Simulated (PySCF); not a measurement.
Spectrum to structure. Method used: TDDFT PBE0/def2-SVPD, vertical, gas phase, core orbitals frozen in the response in PySCF. Geometries: GFN2-xTB, one conformer each.

```csv
state,E (eV),f
S1,4.75,0.0017
S2,4.77,0.028
S3,5.38,0.0004
S4,6.36,0.211
S5,6.93,0.012
S6,7.30,0.117
```

Triplets computed (Tamm–Dancoff): 3.58, 4.25 eV.

Orbital energies (eV): HOMO-3 -8.99, HOMO-2 -8.97, HOMO-1 -8.26, HOMO -7.48, LUMO -1.76, LUMO+1 0.61, LUMO+2 0.68.

Question: Which structure fits? All have the formula C4H4N2O.
A. `Oc1ccnnc1`
B. `C=Cc1ncno1`
C. `O=Cn1ccnc1`

Answer: C. Its S1 lies at 4.75 eV; the nearest of the others has S1 at 5.27 eV. S1 is HOMO-1→LUMO (72%), HOMO-2→LUMO (26%). Löwdin shares by element: HOMO carbon 74% or more, nitrogen 9% or more (atoms not listed hold the other 17%); LUMO carbon 39% or more, oxygen 23%, nitrogen 10% or more (atoms not listed hold the other 28%). At the same level the other candidates give, for their lowest levels:
- `Oc1ccnnc1`: 3.63 eV (f 0.003); 4.13 eV (f 0.001); 5.56 eV (f 0.030); 5.84 eV (f 0.001); 6.01 eV (f 0.001); T1 2.86 eV; HOMO -6.66, LUMO -1.30 eV
- `C=Cc1ncno1`: 5.27 eV (f 0.004); 5.42 eV (f 0.443); 6.36 eV (f 0.001); 6.61 eV (f 0.010); 7.11 eV (f 0.000); T1 3.27 eV; HOMO -7.75, LUMO -1.92 eV

Shape of the structure used: `[O:1]=[CH:2][n:3]1[cH:4][cH:5][n:6][cH:7]1`: O1–C2–N3–C4 180°.

Cost: 3 timed runs behind this (TDDFT PBE0/def2-SVPD; inputs of 11 atoms) took 21 to 22 s of wall time each, on one thread of Arm Neoverse V1 or Arm Neoverse V2. The hosts were shared with other jobs.
